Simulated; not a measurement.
Input for the program:
Input:
```yaml
crystal:
  periodic: [false, false, false]
  atoms:
    - {symbol: Cl, position_ang: [-0.00000000, -0.00000000, -1.39352932]}
    - {symbol: Br, position_ang: [0.00000000, 0.00000000, 0.67685710]}
basis:
  gaussian:
    orbitals: STO-3G
hamiltonian:
  xc: b3lyp
total_charge: 1
magnetization: {spin_polarized: true, initial_magnetization: 1}
```

What total energy does the program with B3LYP/STO-3G give?

-3000.7956 Eh

What number of basis functions does B3LYP/STO-3G give?

27

Predict the <S^2> from B3LYP/STO-3G.

0.750
